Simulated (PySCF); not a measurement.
C₂H₇NSi₂, SMILES [SiH3][C@H]1N=C[SiH2]1. Atoms are numbered in the order given.

```xyz
12

Si     1.7364     0.7164     0.2988
C      0.3784    -0.5852     0.1912
N     -0.6679    -0.3571     1.2410
C     -1.7334    -0.0721     0.5758
Si    -0.9756    -0.3338    -1.1294
H      1.1224     2.0674     0.1387
H      2.4582     0.6546     1.6016
H      2.7090     0.4928    -0.8131
H      0.8243    -1.5896     0.2855
H     -2.6717     0.1795     1.0896
H     -1.4289    -1.5327    -1.8914
H     -0.8603     0.8169    -2.0726
```

The structure is a stationary point at ωB97X-D3(BJ)/def2-SVP. The structure was generated by enumeration; whether it is a known compound was not checked.

Computed with r2SCAN/def2-TZVP run with PySCF.

ESP charges are fitted to the potential on shells at 1.4 to 2.0 van der Waals radii. Atomic charges (e):

| atom | meta-Löwdin | Löwdin | IAO | Mulliken | ESP fit |
|---|---|---|---|---|---|
| Si1 | 0.49 | 0.27 | 0.63 | 0.22 | 0.05 |
| C2 | -0.45 | -0.48 | -0.57 | -0.21 | 0.13 |
| N3 | -0.21 | 0.11 | -0.25 | (withheld) | -0.44 |
| C4 | -0.21 | -0.31 | -0.26 | -0.14 | 0.11 |
| Si5 | 0.57 | 0.32 | 0.72 | 0.28 | 0.06 |
| H6 | -0.10 | -0.03 | -0.12 | (withheld) | -0.01 |
| H7 | -0.09 | -0.04 | -0.11 | (withheld) | -0.02 |
| H8 | -0.10 | -0.04 | -0.13 | (withheld) | -0.04 |
| H9 | 0.14 | 0.15 | 0.16 | (withheld) | 0.10 |
| H10 | 0.12 | 0.11 | 0.15 | (withheld) | 0.10 |
| H11 | -0.08 | -0.03 | -0.11 | -0.03 | -0.02 |
| H12 | -0.09 | -0.03 | -0.12 | -0.02 | -0.01 |

Problem. Complete the blanks. (The exact figures need the calculation; the answer reports its results.)

Solution. 
- N3, Mulliken: -0.19
- H6, Mulliken: -0.04
- H7, Mulliken: -0.03
- H8, Mulliken: -0.04
- H9, Mulliken: 0.11
- H10, Mulliken: 0.11

Computed Mayer and Wiberg (Löwdin basis) orders of the bonds:
| bond | Mayer | Wiberg |
|---|---|---|
| Si1–C2 | 0.98 | 1.15 |
| C2–N3 | 0.86 | 1.23 |
| N3–C4 | 1.81 | 2.22 |
| C2–Si5 | 0.95 | 1.05 |
| C4–Si5 | 0.97 | 1.11 |
| Si1–H6 | 0.93 | 0.94 |
| Si1–H7 | 0.95 | 0.95 |
| Si1–H8 | 0.94 | 0.95 |
| C2–H9 | 0.91 | 0.83 |
| C4–H10 | 0.94 | 0.90 |
| Si5–H11 | 0.93 | 0.93 |
| Si5–H12 | 0.92 | 0.93 |
